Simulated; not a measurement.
Lr21+, configuration [Hg] 5f2.

Calculated with a radial shooting solver on a logarithmic mesh with Libxc functionals: Dirac Kohn-Sham, PBE, spin-unpolarised, spherical densities, point nucleus; open shells are shared between the two j in proportion to 2j + 1.

Energy parts (eV):
| part | energy |
|---|---|
| total | -1024114.50 |
| kinetic | 1363563.79 |
| electron-nucleus | -2704632.25 |
| Hartree | 332587.99 |
| exchange-correlation | -15634.03 |

Orbitals (lengths in bohr, moments of r in powers of bohr; r(max) is where P^2 peaks):
\begin{tabular}{lrrrrr}
orbital & occ. & eigenvalue (eV) & r(max) & <r> & small-component weight \\ \hline
1s1/2 & 2 & -154347.8 & 0.006450 & 0.01138 & 1.68e-01 \\
2s1/2 & 2 & -30554.39 & 0.04032 & 0.04689 & 4.05e-02 \\
2p1/2 & 2 & -29554.39 & 0.02769 & 0.03730 & 4.07e-02 \\
2p3/2 & 4 & -22708.81 & 0.03820 & 0.04919 & 3.25e-02 \\
3s1/2 & 2 & -8349.628 & 0.1148 & 0.1230 & 1.41e-02 \\
3p1/2 & 2 & -7900.944 & 0.1056 & 0.1149 & 1.41e-02 \\
3p3/2 & 4 & -6276.452 & 0.1261 & 0.1360 & 1.16e-02 \\
3d3/2 & 4 & -5610.460 & 0.09608 & 0.1165 & 1.15e-02 \\
3d5/2 & 6 & -5307.012 & 0.1013 & 0.1225 & 1.10e-02 \\
4s1/2 & 2 & -2619.691 & 0.2543 & 0.2646 & 5.37e-03 \\
4p1/2 & 2 & -2412.289 & 0.2495 & 0.2614 & 5.26e-03 \\
4p3/2 & 4 & -1963.130 & 0.2878 & 0.3010 & 4.33e-03 \\
4d3/2 & 4 & -1648.047 & 0.2740 & 0.2936 & 4.11e-03 \\
4d5/2 & 6 & -1569.802 & 0.2844 & 0.3047 & 3.90e-03 \\
4f5/2 & 6 & -1155.913 & 0.2354 & 0.2853 & 3.56e-03 \\
4f7/2 & 8 & -1133.642 & 0.2398 & 0.2904 & 3.48e-03 \\
5s1/2 & 2 & -974.0397 & 0.5107 & 0.5259 & 1.98e-03 \\
5p1/2 & 2 & -885.8836 & 0.5192 & 0.5378 & 1.88e-03 \\
5p3/2 & 4 & -758.9218 & 0.5899 & 0.6094 & 1.55e-03 \\
5d3/2 & 4 & -629.4787 & 0.6132 & 0.6426 & 1.37e-03 \\
5d5/2 & 6 & -609.1299 & 0.6329 & 0.6625 & 1.31e-03 \\
5f5/2 & 0.857143 & -453.8559 & 0.6788 & 0.7321 & 1.03e-03 \\
5f7/2 & 1.14286 & -449.0992 & 0.6881 & 0.7413 & 1.01e-03 \\
6s1/2 & 2 & -472.8250 & 0.9582 & 0.9636 & 7.99e-04 \\
\end{tabular}

The highest occupied level is 5f7/2 at -449.10 eV. Summed over all electrons, <r^2> = 14.50 bohr^2, which gives a Langevin (diamagnetic) susceptibility term of -11.5 x 10^-6 cm^3/mol. The density falls to 0.001 e/bohr^3 at r = 1.88 bohr.

The calculation behind this took 0.18 s of wall time on one thread (processor not recorded).
